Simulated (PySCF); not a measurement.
# Correlation energy of Rn⁺ (radon, charge +1)

[Xe] 4f14 5d10 6s2 6p5, 2P determinant. Computed with PySCF 2.14 in def2-TZVP with the def2 core potential (60 electrons) (6s5p3d2f, 50 functions), with scalar relativity through the core potential. Frozen: 5s2 5p6 5d10; 7 electrons correlated.

MP2 pair energies summed by pair of shells (mhartree):

```json
{"pair": "6p-6p", "energy": "-63.98", "share (%)": "63.0"}
{"pair": "6s-6p", "energy": "-32.19", "share (%)": "31.7"}
{"pair": "6s-6s", "energy": "-5.36", "share (%)": "5.3"}
```

Total MP2 correlation energy: -101.53 mhartree.

Same-spin part -23.14 and opposite-spin part -78.40 mhartree; SCS-MP2 scales them by 1/3 and 6/5 to -101.79 mhartree.

| level | correlation energy (mhartree) |
| --- | --- |
| CCSD | -117.64 |
| (T) | -2.93 |
| CCSD(T) | -120.57 |

Diagnostics: T1 = 0.0052, D1 = 0.0146, largest double amplitude 0.040.

Spin-orbit coupling, absent here, splits the open shell strongly.

Cost of the coupled-cluster step: 1.1 s of wall time on 1 thread of Neoverse-V2 (shared host), for 7 correlated electrons.
